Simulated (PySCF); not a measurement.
CH₅NSZn, SMILES C[S][Zn][NH2]. Atoms are numbered in the order given.

```xyz
9

Zn     0.0926    -0.6712     0.0000
N     -0.2960    -2.4380     0.0000
H     -0.6578    -2.9050     0.8257
H     -0.6578    -2.9050    -0.8257
S      0.6602     1.4166     0.0000
C     -0.9942     2.1976     0.0000
H     -1.5751     1.9381     0.8971
H     -0.8390     3.2862     0.0000
H     -1.5751     1.9381    -0.8971
```

Coordinates come from a ωB97X-D3(BJ)/def2-SVP optimisation. The structure was generated by enumeration; whether it is a known compound was not checked. One conformer was computed; it need not be the lowest.

Two levels are set side by side: PBE/pcSseg-1 (PySCF) and B3LYP/pcSseg-1 (PySCF). GIAO shifts against H2S (³³S), NH3 (¹⁵N), TMS (¹H), TMS (¹³C) at the same level; non-relativistic, no solvent, atoms listed together averaged. Differences are taken from unrounded values.

```tsv
quantity	B3LYP	PBE	PBE minus B3LYP
δ(¹⁵N) of N2 (ppm)	-6.9	1.2	8.2
δ(¹H) of H3, H4 (ppm)	0.02	0.19	0.16
δ(³³S) of S5 (ppm)	7.1	32.6	25.4
δ(¹³C) of C6 (ppm)	13.9	14.2	0.3
```

Rough cost on one machine, each run with all the roots and properties that it gave: B3LYP against PBE within a factor of 2.
